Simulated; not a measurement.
Reaction (redistribution): `COB(N)S` + `S[SiH2]C[SeH]` → `COB(S)S` + `N[SiH2]C[SeH]`

Program: an electronic-structure code. Geometries: PBE0-D4/def2-TZVP. ΔE: electronic, gas phase. CCSD(T)/CBS is the MP2 limit (def2-TZVPP, def2-QZVPP) plus CCSD(T) − MP2 in def2-TZVPP, frozen cores. This one scheme is used for every species. Functionals use def2-TZVPP. For Se outer-core shells are correlated without core-valence functions, which leaves a few kJ/mol of doubt a bond. Scalar relativity is left out up to krypton. One conformer a species, not always the lowest.

```json
{"level": "r2SCAN-D4", "ΔE (kJ/mol)": "32.4"}
{"level": "SCS-MP2/def2-TZVPP", "ΔE (kJ/mol)": "29.4"}
```

(1) What does CCSD(T)/CBS give? (Estimate.)

Largest T1 diagnostic among the species: 0.013.

## Answers

(1) The calculation gave: +31.5 kJ/mol. The listed levels differ from it by 0.9, -2.1 kJ/mol.

In def2-TZVPP, CCSD(T) changes the Hartree–Fock value by −9.3 kJ/mol (the triples alone add −2.0 kJ/mol) and MP2 changes it by −11.4 kJ/mol. The D4 term adds −3.7 kJ/mol with B3LYP and −1.8 kJ/mol with PBE0; it sums over pairs of atoms, weighted by their polarisabilities, and B3LYP, whose exchange is more repulsive, gets the larger term.

B3LYP here is the variant with VWN-RPA as its local correlation; programs differ in this.

CCSD(T)/CBS has its own doubt, a few kJ/mol and more with outer-core shells, so smaller differences from it don't rank the levels.

Wall times of runs on species here (10 to 11 atoms): PBE0-D4/def2-TZVPP single point (4 runs), 2.9 to 4 s each on 2 to 4 threads; CCSD(T)/def2-TZVPP single point (4 runs), 4.5 s to 3.3 min each on 2 to 4 threads, plus one NVIDIA H100 GPU for one of the runs. They ran on AMD EPYC 7R13 or Arm Neoverse V1. The hosts and some GPUs were shared, and the program was a development build.
